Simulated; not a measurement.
The same path of CH4AlF3 (9 atoms, charge 0, multiplicity 1) was run twice with different band settings. Lost on the way: Al1–C2, F8–H9. Made: C2–H9.

Computed with an electronic-structure code, RHF/def2-SVP.

Relaxed end points:

```xyz
9
Properties=species:S:1:pos:R:3
Al -0.016 -0.074 0.330
C 0.029 0.298 2.244
H -0.901 0.016 2.749
H 0.858 -0.208 2.751
H 0.166 1.369 2.424
F 1.391 -0.119 -0.540
F -1.392 0.219 -0.542
F -0.264 -2.112 0.436
H -0.302 -2.549 1.234
```

```xyz
9
Properties=species:S:1:pos:R:3
Al -0.059 -0.549 -0.186
C -0.043 -0.180 2.437
H -0.981 0.306 2.692
H 0.561 -0.353 3.324
H 0.543 0.477 1.787
F 1.283 0.328 -0.525
F -1.528 0.165 -0.279
F 0.042 -2.185 -0.174
H -0.249 -1.168 2.011
```

Common settings: movable images 5; climbing image yes; spring 5.0 eV/Å²; optimiser quadratic models (default); force threshold 0.05 eV/Å; iteration limit 60; end points relaxed.

| run | start path |
| --- | --- |
| 1 | through a guess of the saddle point |
| 2 | straight line |

Q: What does each run give, and how far can it be trusted?

A: Run 1: converged after 19 iterations, highest image 0.781 eV above the first end. Neighbouring images differ by up to 1.8 eV, so the band resolves the path poorly. A vibrational analysis at the climbing image gives one clearly imaginary mode, 1464i cm⁻¹: a first-order saddle point.
Run 2: converged after 25 iterations, highest image 0.781 eV above the first end. Neighbouring images differ by up to 1.8 eV, so the band resolves the path poorly. Another band between the same ends (5 images) ends at a top of the same energy, where a vibrational analysis finds 1 clearly imaginary mode.
The orbitals stay closed-shell, which can raise the energy where a bond breaks towards radicals; this wasn't checked here.

Run times: 5 timed runs behind this needed 27 s to 3.4 min of wall time each (median 78 s), on one thread of Arm Neoverse V1. Launch command: `dft run input.yaml --threads 1 --pin off --max-ram 2048MiB --backend cpu --events-out ev --progress --plain --runs-dir out`. The hosts were shared, so the times are rough. The program was a development build.
